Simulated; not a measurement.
Ligand exchange: C2H10OSi2 + Sn(CH3)3(OH) → CH8O2Si2 + Sn(CH3)4

Gas-phase species: C2H10OSi2 `C[SiH](C)O[SiH3]`, singlet; Sn(CH3)3(OH), singlet; CH8O2Si2 `C[SiH](O)O[SiH3]`, singlet; Sn(CH3)4 (tetramethyltin), singlet. The partners trade CH3 for OH: Si–CH3 and Sn–OH bonds give way to Si–OH and Sn–CH3.

Shapes, held fixed at every level: PBE0-D4/def2-TZVP. Flexible molecules stand in one conformer, not always the lowest. Programs: an electronic-structure code. Electronic energies: no zero-point or thermal term.

```csv
level,kind,ΔE (kJ/mol)
r2SCAN-D4/def2-TZVPP,meta-GGA,-55.1
B3LYP-D4/def2-TZVPP,global hybrid,-56.3
PBE0-D4/def2-TZVPP,global hybrid,-56.5
wB97M-V/def2-TZVPP,range-separated hybrid,-59.3
wB97X-V/def2-TZVPP,range-separated hybrid,-55.7
B2PLYP/def2-TZVPP,double hybrid,-58.9
MP2/def2-TZVPP,perturbation theory,-65.6
```

MP2/def2-TZVPP gives ΔE = -65.6 kJ/mol; the levels span -65.6 to -55.1. The median of the levels is -56.5. No measured value is set beside it here. For atoms past krypton def2 sets carry core potentials with scalar relativity. Outer-core shells of Sn are correlated, in sets that cover them unevenly. MP2/def2-TZVPP lies outside the range of the other correlated levels here, so it shouldn't be taken on trust.

Run times: 30 timed runs behind this (inputs of 13 to 17 atoms) took 2.3 s to 5.7 min of wall time each (median 7.5 s), on 2 to 4 threads of AMD EPYC 7R13 or Arm Neoverse V1, plus one NVIDIA H100 GPU for 14 of the runs. The hosts and some GPUs were shared with other jobs. The program was a development build.
